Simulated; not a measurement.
```yaml
crystal:
  periodic: [false, false, false]
  atoms:
    - {symbol: Ir, position_ang: [0.257760, -1.844718, 0.206093]}
    - {symbol: Ge, position_ang: [-0.001414, -1.504489, -2.173815]}
    - {symbol: Ge, position_ang: [-0.073960, 0.980237, -2.438228]}
    - {symbol: Ge, position_ang: [-0.018798, 2.269958, -0.190587]}
    - {symbol: Ge, position_ang: [1.404331, 0.088968, 1.614092]}
    - {symbol: Ge, position_ang: [-1.014271, 1.345691, 2.017312]}
    - {symbol: Ge, position_ang: [-0.927308, -1.146090, 2.194460]}
    - {symbol: Ge, position_ang: [1.937866, -0.115655, -0.904836]}
    - {symbol: Ge, position_ang: [-1.564216, -0.073892, -0.324481]}
basis:
  gaussian: {orbitals: def2-TZVPD, initial_orbitals: start.molden}
total_charge: -1
hamiltonian: {xc: pbe0, dispersion: d4}
scf: {omitted_lower_state_checks: [starts]}
output: {orbitals: {seedname: orbitals}}
```

The file start.molden holds the orbitals of an earlier run on this structure, at another level or in another basis.

```sh
$ dft run in.yaml --threads 6 --pin off --events-out ev --progress --plain --max-ram 7833MiB
```

**Question.** Does this run fit into the memory that it is given?

**Answer.** No. It has 475 basis functions, and the program plans for 9 GiB where 8 GiB are given.

Time and hardware: the PBE0-D4/def2-TZVPD single point behind this (9 atoms in its input) lasted 24 s of wall time on 6 threads of Intel Xeon at 2.5 GHz. The host was shared, so the time is rough. The program was a development build.
